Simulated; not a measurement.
Values are calculated unless marked as measured or tabulated.
Species: Gd. Configuration: [Kr] 4d10 4f7 5s2 5p5 5d1 6s2 7s1 (not the ground configuration).

Code: a radial shooting solver on a logarithmic mesh with Libxc functionals. Model: scalar-relativistic Kohn-Sham, SCAN, spin-unpolarised, spherical densities, finite nucleus; meta-GGA in the generalised Kohn-Sham scheme; Fermi nuclear charge, rms radius 5.1569 fm.

Energy parts (Ry):
total: -22541.7308
kinetic: 24203.3027
electron-nucleus: -54945.1445
Hartree: 8698.5032
exchange-correlation: -498.3923

Orbitals (lengths in bohr, moments of r in powers of bohr; <r^-3> diverges for s and p1/2; r(90%) holds 90 % of the orbital's charge):
orbital,occ.,eigenvalue (Ry),<r^4>,r(90%),<r^-3>
1s,2,-3688.080,1.142e-06,0.0396,-
2s,2,-611.1294,0.0001814,0.144,-
2p,6,-543.6174,0.0001358,0.134,11430
3s,2,-136.6733,0.006988,0.358,-
3p,6,-115.6037,0.007350,0.363,2403
3d,10,-87.81544,0.005897,0.345,323.0
4s,2,-28.31961,0.1725,0.793,-
4p,6,-21.33934,0.2262,0.850,531.9
4d,10,-11.66445,0.3581,0.956,60.14
5s,2,-4.28472,5.655,1.90,-
5p,5,-2.56346,11.00,2.24,75.76
4f,7,-1.23822,2.303,1.44,8.177
5d,1,-0.57437,77.14,3.65,4.082
6s,2,-0.56931,275.7,5.01,-
7s,1,-0.09981,13520,13.3,-

The highest occupied level is 7s at -1.358 eV. Summed over all electrons, <r^2> = 164.6 bohr^2, which gives a Langevin (diamagnetic) susceptibility term of -130 x 10^-6 cm^3/mol.

Timing: the calculation behind this took 0.3 s (wall time) on one thread (processor not recorded).
